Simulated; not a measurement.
Compare A (`C=C(F)BC`) with its isomer B (`B/C=C/CF`).

Computed with an electronic-structure code on PBE0-D4/def2-TZVP structures; ΔE is electronic, products minus reactants. CBS: MP2 limit from def2 TZ/QZ plus the TZ coupled-cluster correction, frozen cores. DFT in def2-TZVPP. B3LYP here is the variant with VWN-RPA as its local correlation; programs differ in this. One conformer a species, not always the lowest.

**Question.** Which is lower in electronic energy at CCSD(T)/CBS, and by how much? (An estimate is asked.)

**Answer.** The program gave: A, by 50.4 kJ/mol.

**Question.** Give E(B) − E(A) in kJ/mol with MP2/def2-TZVPP, CCSD(T)/def2-TZVPP, HF/def2-TZVPP, B2PLYP, ωB97M-V, CCSD/def2-TZVPP, B3LYP-D4. (Best estimate.)

**Answer.** The calculation gave: MP2/def2-TZVPP 48.0, CCSD(T)/def2-TZVPP 49.4, HF/def2-TZVPP 36.7, B2PLYP 50.0, ωB97M-V 53.7, CCSD/def2-TZVPP 47.8, B3LYP-D4 52.0. None reverses the order clearly.

Largest T1 diagnostic: 0.012.

In def2-TZVPP, CCSD(T) changes the Hartree–Fock value by +12.7 kJ/mol (the triples alone add +1.6 kJ/mol) and MP2 changes it by +11.3 kJ/mol. From PBE to PBE0 (25 % exact exchange), in def2-TZVPP and without D4, E(B) − E(A) moves by −4.0 kJ/mol.

Wall times of runs on species here (11 atoms): PBE0-D4/def2-TZVPP single point (2 runs), 1.1 to 2.1 s each; CCSD(T)/def2-TZVPP single point (2 runs), 29 s to 1.9 min each. They ran on 4 threads of Arm Neoverse V1 or Intel Xeon 6975P-C. The hosts were shared with other jobs. The program was a development build.
